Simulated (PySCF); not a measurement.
Geometries of 3 isomers of C3H8SSi, from PySCF, PBE0-D3(BJ)/def2-SVP geometry optimisation, gas phase. One conformer each, no zero-point energy, no frequencies.

Question: Which isomer lies lowest at this level?
A.
```xyz
13
angstrom
Si     2.280    0.352    0.667
S      0.610    1.422   -0.148
C     -0.480    0.023   -0.454
C     -1.947    0.215   -0.208
C     -1.154   -0.689    0.684
H      3.328    1.373    0.956
H      2.802   -0.651   -0.310
H      1.907   -0.365    1.925
H     -0.195   -0.574   -1.326
H     -2.264    1.179    0.199
H     -2.641   -0.228   -0.927
H     -0.933   -0.338    1.696
H     -1.291   -1.770    0.595
```
B.
```xyz
13
angstrom
S      2.664   -0.984   -0.450
Si     0.904   -0.091    0.407
C     -0.734   -0.985    0.127
C     -1.348    0.420   -0.127
C     -0.084    1.239   -0.507
H      3.524   -0.370    0.390
H      1.207    0.255    1.830
H     -1.197   -1.596    0.914
H     -0.701   -1.581   -0.800
H     -1.786    0.813    0.805
H     -2.147    0.437   -0.887
H      0.113    1.195   -1.591
H     -0.064    2.292   -0.192
```
C.
```xyz
13
angstrom
C     -1.153    1.530    0.569
C     -1.174    0.306    0.031
C     -0.420   -0.875    0.543
Si     1.194   -1.114   -0.422
S      2.460    0.595   -0.147
H     -0.597    1.742    1.489
H     -1.704    2.358    0.117
H     -1.745    0.150   -0.893
H     -1.010   -1.802    0.441
H     -0.153   -0.757    1.605
H      1.970   -2.279    0.095
H      0.870   -1.343   -1.864
H      1.468    1.465   -0.450
```

Answer: B. That is `S[SiH]1CCC1`, 8.3 kcal/mol below the next.

```csv
SMILES,atoms numbered as above,E (Eh),relative (kcal/mol),relative (kJ/mol),dipole (D)
S[SiH]1CCC1,[SH:1][SiH:2]1[CH2:3][CH2:4][CH2:5]1,-806.13807,0.0,0.0,1.16
C=CC[SiH2]S,[CH2:1]=[CH:2][CH2:3][SiH2:4][SH:5],-806.12492,8.3,34.5,1.75
[SiH3]SC1CC1,[SiH3:1][S:2][CH:3]1[CH2:4][CH2:5]1,-806.10302,22.0,92.0,1.54
```

As drawn, the lowest has a four-membered ring, an S–H bond and an Si–C bond, which the highest lacks; the highest has a three-membered ring, which the lowest lacks.

Cost: 3 timed runs behind this (PBE0-D3(BJ)/def2-SVP geometry optimisation; inputs of 13 atoms) took 30 to 88 s of wall time each, on one thread of various AMD EPYC and Arm Neoverse processors. The hosts were shared with other jobs.
